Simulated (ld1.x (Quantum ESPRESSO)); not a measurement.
**Logarithmic derivatives: fermium, TM**

ld1.x (Quantum ESPRESSO) 7.5 input, shortened:

```
&input
   title='Fm', zed=100., rel=1, dft='PBE', iswitch=3,
   config='[Rn] 5f12 6d1 7s1 7p0'
 /
 &inputp
   pseudotype=2, tm=.true., lloc=3,
   nlcc=.true., new_core_ps=.true.
 /
4
6S  1  0   2.00   0.00  1.80  1.80  0.0
6P  2  1   6.00   0.00  1.45  1.45  0.0
6D  3  2   1.00   0.00  0.75  0.75  0.0
5F  4  3  12.00   0.00  0.90  0.90  0.0
 &test
   configts(1)='5f12 6s2 6p6 6d1 7s1 7p0'
 /
```

Occupied shells without a wave of their own: 7s. They enter only through the test configuration that unscreens the potential, and ld1.x also counts them in the model core charge.

The phase is arctan(r·u′/u) with u = r·R(r), unwrapped; energies in Ry, scanned from -6 to 5 Ry. A pole is an energy at which the radial function vanishes at the test radius. The pseudo phase is shifted by a multiple of π to meet the all-electron one at the reference energy, and phase errors are pseudo minus all-electron; the curves can meet again beyond the range given. Levels narrower than the energy grid can be missing from the lists of poles.

| channel | radius (bohr) | reference energy (Ry) | poles, all-electron | poles, pseudo | unbroken range about the reference energy with phases within 0.05 rad | phase error 1 Ry above the reference energy (rad) |
| --- | --- | --- | --- | --- | --- | --- |
| s | 1.94 | -4.42 | -3.57 | -1.83 | not even at the reference energy | +0.069 |
| p | 1.94 | -1.84 | 0.30 | none | not even at the reference energy | -2.154 |
| d | 1.94 | -0.05 | 4.96 | 4.51 | not even at the reference energy | +2.340 |
| f | 1.94 | -0.38 | 0.10 | none | not even at the reference energy | -0.825 |

A Bessel basis up to 400 Ry misses an occupied level by 2.89 Ry, so cutoffs and ghosts were not judged. The potential misses its own reference levels by up to 38.7 eV, so it is not fit for use. ld1.x takes every shell without a wave as core, so the model core holds the 7s electrons as well and exchange and correlation see them twice. This cancels in the reference configuration, but the file is broken for other ones, and its errors say nothing about a proper core correction. The 6d radius (0.75 bohr) lies inside the outermost node of the all-electron wave (0.91 bohr), which a nodeless pseudo-wave cannot match soundly.

Phases in the p channel:

```
E (Ry)  all-electron  pseudo
 -6.00         1.284  -1.688
 -5.74         1.271  -1.703
 -5.48         1.256  -1.718
 -5.22         1.238  -1.734
 -4.96         1.216  -1.752
 -4.70         1.190  -1.771
 -4.44         1.159  -1.792
 -4.18         1.119  -1.815
 -3.92         1.067  -1.841
 -3.66         0.996  -1.872
 -3.40         0.895  -1.909
 -3.14         0.743  -1.953
 -2.88         0.504  -2.008
 -2.62         0.133  -2.077
 -2.36        -0.336  -2.168
 -2.10        -0.742  -2.290
 -1.84        -1.012  -2.458
 -1.58        -1.183  -2.690
 -1.32        -1.295  -2.988
 -1.06        -1.373  -3.319
 -0.80        -1.431  -3.620
 -0.54        -1.476  -3.855
 -0.28        -1.511  -4.026
 -0.02        -1.541  -4.149
  0.24        -1.566  -4.241
  0.50        -1.588  -4.310
  0.76        -1.607  -4.364
  1.02        -1.625  -4.407
  1.28        -1.641  -4.443
  1.54        -1.657  -4.472
  1.80        -1.672  -4.497
  2.06        -1.686  -4.519
  2.32        -1.701  -4.537
  2.58        -1.716  -4.554
  2.84        -1.731  -4.568
  3.10        -1.746  -4.581
  3.36        -1.763  -4.593
  3.62        -1.780  -4.604
  3.88        -1.799  -4.614
  4.14        -1.820  -4.623
  4.40        -1.843  -4.631
  4.66        -1.870  -4.639
  4.92        -1.900  -4.646
```

Time and hardware: the calculation behind this needed 9.3 s of wall time on one thread (processor not recorded).
